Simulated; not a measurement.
Reactions of C$_{2}$H$_{7}$ClSi$_{2}$, SMILES `C=C[SiH2][SiH2]Cl`.

Gas-phase electronic energies from the program, PBE0-D4/def2-TZVP geometries. CCSD(T)/CBS adds triple-zeta CCSD(T) − MP2 to the extrapolated MP2 energy (def2 sets, frozen cores). This one scheme is used for every species. Functionals use def2-TZVPP. B3LYP here is the variant with VWN-RPA as its local correlation; programs differ in this. For Ge outer-core shells are correlated without core-valence functions, which leaves a few kJ/mol of doubt a bond. Scalar relativity is left out up to krypton. One conformer a species, not always the lowest.

```json
{"reaction": "`C=C[SiH2][SiH2]Cl` + `NC[SiH3]` → `[SiH3]CN[SiH2]Cl` + `C=C[SiH3]`", "CCSD(T)/CBS(def2) (kJ/mol)": "-68"}
{"reaction": "`C=C[SiH2][SiH2]Cl` + `C=C[NH][GeH3]` → `C=C[N]([GeH3])[SiH2]Cl` + `C=C[SiH3]`", "CCSD(T)/CBS(def2) (kJ/mol)": "-76"}
{"reaction": "`C=C[SiH2][SiH2]Cl` + `CCO` → `CCO[SiH2]Cl` + `C=C[SiH3]`", "CCSD(T)/CBS(def2) (kJ/mol)": "?"}
{"reaction": "`C=C[SiH2][SiH2]Cl` + `N[SiH](Cl)Cl` → `C=C[SiH2]N[SiH](Cl)Cl` + `[SiH3]Cl`", "CCSD(T)/CBS(def2) (kJ/mol)": "?"}
{"reaction": "`C=C[SiH2][SiH2]Cl` + `O[SiH2]F` → `F[SiH2]O[SiH2]Cl` + `C=C[SiH3]`", "CCSD(T)/CBS(def2) (kJ/mol)": "-119"}
{"reaction": "`C=C[SiH2][SiH2]Cl` + `CB(F)F` → `C=CCB(F)F` + `[SiH3][SiH2]Cl`", "CCSD(T)/CBS(def2) (kJ/mol)": "40"}
{"reaction": "`C=C[SiH2][SiH2]Cl` + `O[SiH](F)F` → `C=C[SiH2]O[SiH](F)F` + `[SiH3]Cl`", "CCSD(T)/CBS(def2) (kJ/mol)": "-112"}
{"reaction": "`C=C[SiH2][SiH2]Cl` + `[SiH3]CS` → `C=CSC[SiH3]` + `[SiH3][SiH2]Cl`", "CCSD(T)/CBS(def2) (kJ/mol)": "31"}
{"reaction": "`C=C[SiH2][SiH2]Cl` + `C[SiH2]N` → `C[SiH2]N[SiH2]Cl` + `C=C[SiH3]`", "CCSD(T)/CBS(def2) (kJ/mol)": "-78"}
{"reaction": "`C=C[SiH2][SiH2]Cl` + `C=CCN` → `C=CCN[SiH2]Cl` + `C=C[SiH3]`", "CCSD(T)/CBS(def2) (kJ/mol)": "?"}
```

(1) Fill in the missing values. (Best estimate.)

Largest T1 diagnostic: 0.012, for `C=CCB(F)F`.

Answers

(1) The program gave: `C=C[SiH2][SiH2]Cl` + `CCO` → `CCO[SiH2]Cl` + `C=C[SiH3]`: -108.3 kJ/mol; `C=C[SiH2][SiH2]Cl` + `N[SiH](Cl)Cl` → `C=C[SiH2]N[SiH](Cl)Cl` + `[SiH3]Cl`: -62.7 kJ/mol; `C=C[SiH2][SiH2]Cl` + `C=CCN` → `C=CCN[SiH2]Cl` + `C=C[SiH3]`: -74.8 kJ/mol.

Wall-clock times of runs on species here (5 to 14 atoms): PBE0-D4/def2-TZVPP single point (24 runs), 1.1 to 17 s each on 2 to 4 threads, plus one NVIDIA H100 GPU for 4 of the runs; PBE0-D4/def2-TZVP relaxation (24 runs), 5.5 s to 2.4 min each on 2 to 4 threads, plus one NVIDIA H100 GPU for 4 of the runs; CCSD(T)/def2-TZVPP single point (24 runs), 2.6 s to 6.1 min each on 2 to 4 threads, plus one NVIDIA H100 GPU for 5 of the runs; PBE0-D4/def2-TZVP vibrational analysis (18 runs), 13 s to 5.1 min each on 2 to 4 threads. They ran on various AMD EPYC, Arm Neoverse and Intel Xeon processors (where recorded). Some hosts and some GPUs were shared, and the program was a development build.
